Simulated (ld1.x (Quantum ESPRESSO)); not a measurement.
**What the settings do to the TM potential of Ac (Z = 89)**

Base potential:

* Element: actinium
* Generator: ld1.x (Quantum ESPRESSO) 7.5
* Type: norm-conserving Troullier–Martins (Kleinman–Bylander form)
* Functional: PBE
* Relativity: scalar-relativistic
* Frozen core: [Xe] 4f14 5d10
* Valence charge: 11
* Reference configuration: 5f0 6s2 6p6 6d1 7s0.5 7p0 (charge +1.5)
* Partial waves: 6s (bound): rc 2.20 bohr; 6p (bound): rc 1.75 bohr; 5f (bound, empty): rc 2.15 bohr; 6d (bound): rc 2.80 bohr
* Local potential: the d channel
* Core correction: none

Occupied shells without a wave of their own: 7s. They enter only through the test configuration that unscreens the potential.

Cutoffs, loose and tight: the cutoffs (Ry, on a coarse ladder) from which the occupation-weighted sum of valence levels, in a spherical-Bessel basis at the reference potential, stays within 10 and 1 mRy of its value at 400 Ry. They do not see the model core or the augmentation charge, which bear on the density cutoff. Test errors are all-electron minus pseudo excitation energies from the reference, over the configurations 5f0 6s2 6p6 6d1 7s2 7p0; 5f0 6s2 6p6 6d1 7s1 7p0; 5f0 6s2 6p6 6d1 7s0 7p0; 5f0 6s2 6p5 6d1 7s2 7p0; 5f0 6s2 6p6 6d0 7s2 7p1; 5f0 6s2 6p6 6d0 7s2 7p0; 5f1 6s2 6p6 6d0 7s2 7p0. A dash means not determined; rows that change the core or the reference have their own tests. The largest error is taken over the tests solved by every variant that gives reliable tests at all: 5f0 6s2 6p5 6d1 7s2 7p0; 5f0 6s2 6p6 6d0 7s2 7p0; 5f0 6s2 6p6 6d0 7s2 7p1; 5f0 6s2 6p6 6d1 7s0 7p0; 5f0 6s2 6p6 6d1 7s1 7p0; 5f0 6s2 6p6 6d1 7s2 7p0.

Cutoffs are not given where the Bessel-basis levels miss the radial ones by over 6 mRy, ghosts where they miss by over 20 mRy; a channel whose overlap is not positive is not tested.

| change | outcome | cutoff, loose | cutoff, tight | bound ghosts | largest test error (meV) |
| --- | --- | --- | --- | --- | --- |
| base | generated, misses its reference levels by 0.59 eV | 40 Ry | 70 Ry | none | +1071 |
| all radii scaled by about 0.88 (s 1.92, p 1.54, d 2.46, f 1.88 bohr) | generated, misses its reference levels by 0.44 eV | 80 Ry | 140 Ry | none | +809 |
| all radii scaled by about 0.91 (s 2.02, p 1.60, d 2.56, f 1.96 bohr) | generated, misses its reference levels by 0.43 eV | 70 Ry | 120 Ry | none | +781 |
| all radii scaled by about 1.20 (s 2.64, p 2.10, d 3.36, f 2.58 bohr) | generated, misses its reference levels by 1.28 eV | 35 Ry | 45 Ry | none | +2127 |
| all radii scaled by about 1.31 (s 2.88, p 2.28, d 3.66, f 2.82 bohr) | generated, misses its reference levels by 1.46 eV | 25 Ry | 40 Ry | none | +2389 |
| all radii scaled by about 1.38 (s 3.04, p 2.42, d 3.88, f 2.98 bohr) | generated, misses its reference levels by 1.50 eV | 21 Ry | 35 Ry | none | +2438 |

(1) What comes out with this change to the base: all radii scaled by about 1.10 (s 2.42, p 1.92, d 3.08, f 2.36 bohr)?

(2) What comes out with this change to the base: all radii scaled by about 0.78 (s 1.72, p 1.38, d 2.20, f 1.68 bohr)?

Results:

(1) outcome: generated, misses its reference levels by 0.99 eV; cutoff, loose: 40 Ry; cutoff, tight: 50 Ry; bound ghosts: none; largest test error (meV): +1702.

(2) outcome: generated; bound ghosts: not determined; largest test error (meV): 7 of 7 tests not solved or not reliable.

Reading the sweep of the scale of all radii (base = 1) (base included, trends over the rows without a ghost): The loose cutoff falls from 80 Ry at 0.88 to 21 Ry at 1.38. A larger radius leaves more room for a smooth pseudo-wave, so fewer plane waves are needed; a smaller one forces it to follow the all-electron wave where it bends sharply.

Run times: 8 timed runs behind this took 4.5 to 11 s of wall time each (median 4.6 s), on one thread (processor not recorded).
